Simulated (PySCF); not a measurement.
# What settings do to a single point of [Cm(CH3)2]+

The sound run of [Cm(CH3)2]+ (octet) uses PySCF 2.14.0, UKS PBE0, Cm Stuttgart RSC 1997 with ECP60, C def2-SVP, H def2-SVP; non-relativistic Hamiltonian with scalar-relativistic core potentials where named; density fitting; no spin-orbit coupling, grid (50, 194), threshold 1e-8 Eh and 55 cycles, at the relaxed geometry:

```xyz
9

Cm   -1.0178    1.1370    0.0000
C     0.0545    0.0224    1.6753
H    -0.5124   -0.8788    1.9788
H     1.0543   -0.3197    1.3530
H     0.1769    0.6522    2.5771
C    -0.0277   -0.0460   -1.6792
H    -0.4294    0.2158   -2.6760
H     1.0641    0.1303   -1.6987
H    -0.1680   -1.1332   -1.5302
```

There Cm1 has a Mulliken charge of 1.08 e and the dipole about the centre of mass is 2.60 D. Each run below changes one thing and starts from free metal ions and neutral atoms unless it says otherwise; with 55 cycles, smearing, a level shift and second-order steps follow where DIIS fails, and their cycles count. Energy shifts count from the sound run. On f atoms grids over 110 angular points are at least (60, 302).

```
                                          change  outcome  cycles  energy shift (eV)  largest force component (eV/Å)  charge on Cm1 (e)  dipole about the centre of mass (D)
            spin (2S) set to 10, limit 76 cycles  refused       –                  –                               –                  –                                    –
charge changed by -3, spin kept, limit 66 cycles  refused       –                  –                               –                  –                                    –
```

(1) One further run converged with energy shift (eV) 0.0067, largest force component (eV/Å) 0.02, charge on Cm1 (e) 1.08, dipole about the centre of mass (D) 2.60. Which change was it?
A. start from a density of up to 30 smeared cycles (not counted)
B. grid (40, 110)
C. all coordinates × 1.12

(2) And the other changes listed?

Started from ions, an open shell can land on another state than the sound run's, and that then enters the shifts.

Forces carry noise of the integration grid, about 0.01 to 0.03 eV/Å.

Open shells may have lower solutions than the one found.

Results:

(1) B.

(2) 
```json
{"change": "all coordinates × 1.12", "outcome": "not converged", "cycles": "170", "energy shift (eV)": "–", "largest force component (eV/Å)": "–", "charge on Cm1 (e)": "–", "dipole about the centre of mass (D)": "–"}
{"change": "start from a density of up to 30 smeared cycles (not counted)", "outcome": "converged", "cycles": "8", "energy shift (eV)": "0.0000", "largest force component (eV/Å)": "0.02", "charge on Cm1 (e)": "1.08", "dipole about the centre of mass (D)": "2.60"}
```

Run times: 5 of the runs behind this (PySCF; inputs of 9 atoms; 1 unconverged or failed) lasted 9.6 s to 5.7 min of wall time each (median 44 s), on 4 threads of Arm Neoverse V1. The hosts were shared with other jobs.
